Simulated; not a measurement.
Reactions of `N=[CH][Al]([F])[SH]`.

Gas-phase electronic energies from the program, PBE0-D4/def2-TZVP geometries. CCSD(T)/CBS is the MP2 limit (def2-TZVPP, def2-QZVPP) plus CCSD(T) − MP2 in def2-TZVPP, frozen cores. This one scheme is used for every species, atoms too. No spin–orbit coupling; open shells (•) take unrestricted orbitals. Spin–orbit coupling would lower the free atoms: a little for Al, C, F, S. Each species was taken in one conformer, which may not be the lowest. Close contacts that the SMILES don't draw, and that count in the energies: H···Al 2.02 Å in `B[NH][Al]([F])[SH]`.

Order these by ΔE at CCSD(T)/CBS, lowest first. (An estimate is asked.)
A. `N=[CH][Al]([F])[SH]` + CH₃OH → `C[O][Al]([F])[SH]` + `C=N`
B. `N=[CH][Al]([F])[SH]` + NH₃ → `[NH2][Al]([F])[SH]` + `C=N`
C. `N=[CH][Al]([F])[SH]` + `BN` → `B[NH][Al]([F])[SH]` + `C=N`
D. `N=[CH][Al]([F])[SH]` + H–F → `N=CF` + `[F][AlH][SH]`
E. `N=[CH][Al]([F])[SH]` + `OCS` → `N=CSCO` + `[F][AlH][SH]`
F. `N=[CH][Al]([F])[SH]` → Al• + C• + F• + 3 H• + N• + S•
G. `N=[CH][Al]([F])[SH]` + BH₃ → `[BH2][Al]([SH])[CH]=N` + H–F
H. `N=[CH][Al]([F])[SH]` + H₂ → `N=[CH][AlH][F]` + H₂S

A (-133.3 kJ/mol), B (-92.0 kJ/mol), C (-72.1 kJ/mol), E (-6.5 kJ/mol), D (+35.7 kJ/mol), H (+106.4 kJ/mol), G (+214.4 kJ/mol), F (+2969.4 kJ/mol).

Largest T1 diagnostic: 0.018, for Al•.

Wall times of runs on species here (2 to 10 atoms): PBE0-D4/def2-TZVPP single point (18 runs), 0.05 to 4.3 s each; MP2/def2-QZVPP single point (7 runs), 7.5 to 39 s each. They ran on 2 to 4 threads of various AMD EPYC, Arm Neoverse and Intel Xeon processors (where recorded). Some hosts were shared, so the times are rough. The program was a development build.
